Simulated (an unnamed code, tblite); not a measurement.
Cost and result up the ladder for Cd₄H₁₄Se₄ (22 atoms). Total charge 0; singlet. Geometry: PBE-D4/def2-SVP, loosely relaxed.

```xyz
22

Cd    2.6848   -0.4606    1.5388
Se    0.9223    2.1024    0.7476
Cd   -0.5529   -3.1488   -2.1169
Se    1.3986   -0.6596   -1.1296
Se   -1.2461    0.5125   -2.8691
Cd   -2.0011    1.5515   -0.1954
Cd    0.1717   -2.1542    0.8910
Se   -2.1809   -0.7154    1.0691
H     4.2845    0.0632    1.4745
H    -0.2367    1.9956    3.8246
H     1.6589    2.6625   -0.4121
H     0.7622    3.4526    1.3686
H     0.6902   -4.0972   -2.7643
H    -1.9570   -2.2888   -1.6410
H     2.4979   -1.5610   -1.5554
H    -0.3726    1.6921   -3.1284
H    -2.4001    1.2420   -3.4883
H    -2.5580    3.1347   -0.4591
H     1.2244   -1.1940    2.2900
H     0.0345   -3.8615    0.7362
H    -0.8617    1.8062    3.4179
H    -1.9628   -0.0740    2.4015
```

The unnamed code on 2 threads of AMD EPYC 7R13 on a shared host and a share (18 GiB) of an NVIDIA H100 80GB HBM3; xTB runs through tblite. Times are rough, summed over both states, and most runs start from the orbitals of an earlier one. PBE0-D4/def2-TZVP serves as the yardstick here, not as an exact answer. The other state is a triplet.

In the def2 sets Cd takes a core potential; there is no spin–orbit coupling. The xTB rows come from tblite. Single mean-field runs in def2-TZVP are fitted with def2-universal-jkfit. HOMO above LUMO, or a gap near zero within one spin, warns that the state may not be the lowest or that an electron is smeared out. In the singlet geometry the species has come apart into loosely held pieces. In the singlet, H10 and H21 lie 0.77 Å apart (atoms count from 1), so H2 has formed as a molecule. In the triplet geometry the species has come apart into loosely held pieces.

xTB has no spin-polarisation term.

```json
{"level": "GFN2-xTB", "functions": "66", "wall time": "–", "vertical triplet (eV)": "3.74", "difference from PBE0-D4/def2-TZVP (eV)": "-0.84", "remarks": "loose geometry (singlet), loose geometry (triplet)"}
{"level": "GFN1-xTB", "functions": "80", "wall time": "–", "vertical triplet (eV)": "4.57", "difference from PBE0-D4/def2-TZVP (eV)": "-0.01", "remarks": "loose geometry (singlet), loose geometry (triplet)"}
{"level": "PBE-D4/def2-TZVP", "functions": "436", "wall time": "16 s", "vertical triplet (eV)": "4.06", "difference from PBE0-D4/def2-TZVP (eV)": "-0.52", "remarks": "gap within one spin near zero (triplet), loose geometry (singlet), loose geometry (triplet)"}
{"level": "PBE0-D4/def2-TZVP (with forces)", "functions": "436", "wall time": "18 s", "vertical triplet (eV)": "4.58", "difference from PBE0-D4/def2-TZVP (eV)": "0.00", "remarks": "loose geometry (singlet), loose geometry (triplet)"}
```
